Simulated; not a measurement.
Consider the ligand exchange at the Si–C bond: `CCC[SiH2]S` + H₂S → `S[SiH2]S` + `CCC`.

Gas-phase electronic energies from the program, PBE0-D4/def2-TZVP geometries. CCSD(T)/CBS is the MP2 limit (def2-TZVPP, def2-QZVPP) plus CCSD(T) − MP2 in def2-TZVPP, frozen cores. This one scheme is used for every species. Functionals use def2-TZVPP. Each species was taken in one conformer, which may not be the lowest.

```json
{"level": "PBE0-D4", "ΔE (eV)": "-0.66"}
{"level": "r2SCAN", "ΔE (eV)": "-0.69"}
{"level": "CCSD/def2-TZVPP", "ΔE (eV)": "-0.60"}
{"level": "CCSD(T)/def2-TZVPP", "ΔE (eV)": "-0.60"}
```

(1) What does CCSD(T)/CBS give? (An estimate is asked.)

Largest T1 diagnostic among the species: 0.011.

Results:

(1) Computed: -0.63 eV. The listed levels differ from it by -0.03, -0.06, 0.03, 0.03 eV.

The D4 term adds +0.05 eV with B3LYP and +0.03 eV with PBE0; it sums over pairs of atoms, weighted by their polarisabilities, and B3LYP, whose exchange is more repulsive, gets the larger term. In def2-TZVPP, CCSD(T) changes the Hartree–Fock value by +0.11 eV (the triples alone add +0.01 eV) and MP2 changes it by +0.08 eV.

B3LYP here is the variant with VWN-RPA as its local correlation; programs differ in this.

CCSD(T)/CBS has its own doubt, a few kJ/mol and more with outer-core shells, so smaller differences from it don't rank the levels.

Wall times of runs on species here (3 to 15 atoms): PBE0-D4/def2-TZVPP single point (4 runs), 0.25 to 2.8 s each on 2 threads, plus one NVIDIA H100 GPU for one of the runs; PBE0-D4/def2-TZVP vibrational analysis (3 runs), 2.9 s to 1.7 min each on 2 threads. The processor was AMD EPYC 7R13 (where recorded). Some hosts and some GPUs were shared, and the program was a development build.
